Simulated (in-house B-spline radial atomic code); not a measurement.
Ionising Ac with different functionals

Computed with a B-spline radial code for spherical atoms: four-component Dirac-Coulomb Hamiltonian, Fermi nucleus of rms radius 5.66974 fm, spin-restricted, spherical fractional occupations for the functionals. The ionisation energy is the difference of two self-consistent energies, [Rn] 6d1 7s2 → [Rn] 7s2, without Breit or QED terms; ε is the level of the shell that loses the electron (mean over j). The electron is taken from both j subshells in proportion to 2j + 1, so the result is a j average, not the step between ground levels.

Hybrids are left out here: with spherical fractional occupations of an open shell their exact exchange keeps a self-interaction that integer-occupation calculations don't have.

```tsv
method	rung	ΔSCF (eV)	-ε(6d) (eV)
LDA VWN5	LDA	5.27	2.38
relativistic LDA	LDA	5.30	2.40
LDA PW92	LDA	5.27	2.38
LDA exchange-only	LDA	4.27	1.49
PBE	GGA	5.11	2.26
PBEsol	GGA	5.14	2.28
BLYP	GGA	4.94	2.08
RPBE	GGA	5.06	2.22
PW91	GGA	5.16	2.29
BP86	GGA	5.25	2.38
AM05	GGA	5.08	2.22
OLYP	GGA	4.87	2.02
```

**Question.** How do they compare with the NIST value?

**Answer.** NIST lists 5.380 eV (measured, ground level to ground level). Errors run from -1.11 to -0.08 eV; relativistic LDA is closest (-0.08 eV), but part of that can be cancellation, since the calculations leave out Breit-QED terms, spin polarisation, the choice among j levels, multiplet and fine-structure energies.

Cost: 12 timed runs behind this needed 4.7 to 5.5 s of wall time each (median 5.1 s), on one thread (processor not recorded).
